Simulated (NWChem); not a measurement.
System meant: C$_{2}$H$_{9}$BO; SMILES of its parts CBC.O

Here is an NWChem input.

```
start job
memory heap 200 mb stack 900 mb global 1100 mb
geometry units angstroms noautoz
  B      0.155044    -0.085744    -0.480854
  H     -0.031240     0.006971    -1.695779
  C      1.148443     1.014928     0.145908
  H      0.948718     2.061499    -0.178426
  H      2.183867     0.794019    -0.194358
  H      1.188340     1.005343     1.260065
  C      0.252485    -1.576790     0.096396
  H      1.210634    -2.027762    -0.242200
  H     -0.554951    -2.248110    -0.263841
  H      0.271916    -1.628003     1.209918
  O     -1.441109     0.441581     0.078562
  H     -1.475939     1.394180    -0.144269
  H     -1.377117     0.419888     1.056251
end
basis spherical
  * library def2-svp
end
dft
  odft
  mult 2
  xc pbe0
  iterations 150
  mulliken
end
task dft energy
```

End of the output:

```
 Summary of "ao basis" -> "" (spherical)
 ------------------------------------------------------------------------------
       Tag                 Description            Shells   Functions and Types
 ---------------- ------------------------------  ------  ---------------------
 *                          def2-svp                  on all atoms

                                 NWChem DFT Module
                                 -----------------

 Summary of "ao basis" -> "ao basis" (spherical)
 ------------------------------------------------------------------------------
       Tag                 Description            Shells   Functions and Types
 ---------------- ------------------------------  ------  ---------------------
 B                          def2-svp                 6       14   3s2p1d
 H                          def2-svp                 3        5   2s1p
 C                          def2-svp                 6       14   3s2p1d
 O                          def2-svp                 6       14   3s2p1d

 Summary of "ao basis" -> "ao basis" (spherical)
 ------------------------------------------------------------------------------
       Tag                 Description            Shells   Functions and Types
 ---------------- ------------------------------  ------  ---------------------
 B                          def2-svp                 6       14   3s2p1d
 H                          def2-svp                 3        5   2s1p
 C                          def2-svp                 6       14   3s2p1d
 O                          def2-svp                 6       14   3s2p1d

  number of electrons :                   34
  multiplicity        :                    2
 ------------------------------------------------------------------------
  no. of electrons and multiplicity not compatible                  34
 ------------------------------------------------------------------------
 ------------------------------------------------------------------------
  current input line :
    28: task dft energy
 ------------------------------------------------------------------------
 ------------------------------------------------------------------------
 There is an error in the input file
 ------------------------------------------------------------------------
 For more information see the NWChem manual at https://nwchemgit.github.io

0: no. of electrons and multiplicity not compatible:Received an Error in Communication
```

**Question.** Can this run be used? If not, why, and what is the fix?

**Answer.** The program refused the input. Cause: the multiplicity doesn't fit the number of electrons (an even count wants an odd multiplicity, and the reverse). This input runs:
```
start job
memory heap 200 mb stack 900 mb global 1100 mb
geometry units angstroms noautoz
  B      0.155044    -0.085744    -0.480854
  H     -0.031240     0.006971    -1.695779
  C      1.148443     1.014928     0.145908
  H      0.948718     2.061499    -0.178426
  H      2.183867     0.794019    -0.194358
  H      1.188340     1.005343     1.260065
  C      0.252485    -1.576790     0.096396
  H      1.210634    -2.027762    -0.242200
  H     -0.554951    -2.248110    -0.263841
  H      0.271916    -1.628003     1.209918
  O     -1.441109     0.441581     0.078562
  H     -1.475939     1.394180    -0.144269
  H     -1.377117     0.419888     1.056251
end
basis spherical
  B library def2-svp
  H library def2-svp
  C library def2-svp
  O library def2-svp
end
dft
  xc pbe0
  iterations 150
  mulliken
end
task dft energy
```
It converges to -181.35127 Ha (PBE0/def2-SVP).
